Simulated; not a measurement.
Values are calculated unless marked as measured or tabulated.
Coulomb parameter of the 3d shell of neutral nickel in the model configuration [Ar] 3d6 4s2 4p2, as a second difference U = [E(n + 0.5) + E(n - 0.5) - 2 E(n)] / (0.5)^2 with all orbitals relaxed. "Bare": the charge of the atom changes with n. "Screened": the 4p shell takes up the change at fixed total charge, which measures U(3d,3d) + U(4p,4p) - 2 U(3d,4p). Code: a radial shooting solver on a logarithmic mesh with Libxc functionals. Model: scalar-relativistic Kohn-Sham, PBE, spin-unpolarised, spherical densities, finite nucleus; Fermi nuclear charge, rms radius 3.7757 fm. Estimate both.

Answer. U(bare) = 15.552 eV, U(screened by 4p) = 7.083 eV, against the Slater integral F0(3d,3d) = 28.888 eV with frozen orbitals. The step up makes a negative ion, whose loosely bound charge lowers the bare value.

Timing: 5 timed runs behind this took 0.07 to 0.1 s of wall time each (median 0.08 s), on one thread (processor not recorded).
